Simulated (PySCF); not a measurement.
Species: C5H11BO2.
Atom-mapped SMILES: `[CH2:1]=[CH:2][CH2:3][B:4]([O:5][CH3:6])[O:7][CH3:8]` (hydrogens: H9, H10 on C1; H11 on C2; H12, H13 on C3; H14, H15, H16 on C6; H17, H18, H19 on C8)

Geometry (PBE0-D3(BJ)/def2-SVP, Å), atoms numbered from 1 in this order:
```
atom  x, y, z in Å
C1    -2.8338    0.4928   -0.8343
C2    -1.9414   -0.3137   -0.2527
C3    -1.0290    0.0454    0.8783
B4     0.4762    0.0328    0.3757
O5     1.0765    1.0583   -0.2886
C6     0.4214    2.2523   -0.6193
O7     1.2043   -1.0932    0.5897
C8     2.5217   -1.2132    0.1152
H9    -3.4455    0.1544   -1.6745
H10   -2.9936    1.5177   -0.4821
H11   -1.8307   -1.3343   -0.6428
H12   -1.3090    1.0257    1.2974
H13   -1.1131   -0.7058    1.6807
H14    0.0095    2.7588    0.2702
H15   -0.4046    2.0759   -1.3275
H16    1.1509    2.9277   -1.0893
H17    3.1204   -0.3154    0.3360
H18    2.5393   -1.3698   -0.9763
H19    2.9847   -2.0839    0.6012
```

The closed-shell ground state was solved at several levels (PySCF, density fitting, gas phase, non-relativistic).

```
            level  basis functions  HOMO (eV)  LUMO (eV)  gap (eV)  dipole (D)
      B3LYP/pcJ-1              326      -6.84       0.02      6.86        1.36
    PBE0/pcSseg-1              191      -7.08       0.24      7.32        1.39
wB97X-D/def2-SVPD              254      -8.97       1.89     10.86        1.23
```

Question: Estimate the row for KT2/pcSseg-1, a basis of 191 functions; the other rows only guide the guess.

Answer: HOMO -5.95 eV, LUMO -0.76 eV, gap 5.19 eV, dipole 1.32 D.

Question: Over all these levels, which gives the widest orbital gap and which the narrowest?

Answer: wB97X-D/def2-SVPD (range-separated hybrid) has the widest, 10.86 eV, and KT2/pcSseg-1 (GGA) the narrowest, 5.19 eV. Functional and basis both differ between the two, so the spread mixes both effects.

Question: How far do the dipole and the HOMO energy spread over the levels?

Answer: The dipole runs from 1.23 to 1.39 D (mean 1.32 D) and the HOMO from -8.97 to -5.95 eV.

One conformer stands for the species.

Wall times with 19 atoms in the input: PBE0/pcSseg-1 NMR shielding, 44 s; KT2/pcSseg-1 NMR shielding, 60 s; B3LYP/pcJ-1 indirect spin-spin coupling, 2.9 min; TDDFT wB97X-D/def2-SVPD, 3.2 min. They ran on one thread (processor not recorded). The times give a sense of scale, and aren't a controlled comparison.
